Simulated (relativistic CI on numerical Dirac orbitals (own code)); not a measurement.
Computed by Dirac-Coulomb-Breit CI, separate exchange-only KLI orbitals for each configuration, QED by a radiative potential, unscaled Slater integrals (own radial code, finite nucleus).

The strongest absorption lines from the ground level of an ion, among the configurations computed and to levels below about 4390 eV (vacuum wavelength in nm, gf): 0.64744 (1.2), 0.65390 (1.1), 0.65599 (1.6), 0.67384 (0.047), 0.69118 (0.18), 1.7478 (0.95), 1.7641 (0.49), 1.8719 (0.071).

(1) Which ion is it?
A. Es⁸²⁺
B. Sg⁸⁹⁺
C. Nh⁹⁶⁺
D. Es⁸⁴⁺

Answers

(1) A. Es⁸²⁺ has 17 electrons and the ground level 3s2 3p5 2P°_3/2; the strongest line goes to 3s2 3p4 3d 2D_5/2. The pattern of lines fixes the number of electrons, and along that sequence the line energies rise steadily with the charge (about as its square where n changes within one kind of shell, about linearly where n is kept but much faster in heavy ions where fine structure, which grows about as Z⁴, sets the gap, and irregularly where shells cross), which fixes Z. Configurations outside the model, such as inner-shell arrays, can give stronger lines. At this charge energies of transitions that change n are usually good to better than 1 %, and those within a shell (Δn = 0) to a few per cent.

LS names give the leading component of a level, which can be under half, so a name can repeat, a term be missing and a line seem to break the LS rules.

Timing: the run behind this needed 2.1 s of wall time on one thread of Arm Neoverse N1. The host was shared with other jobs, which can slow a run.
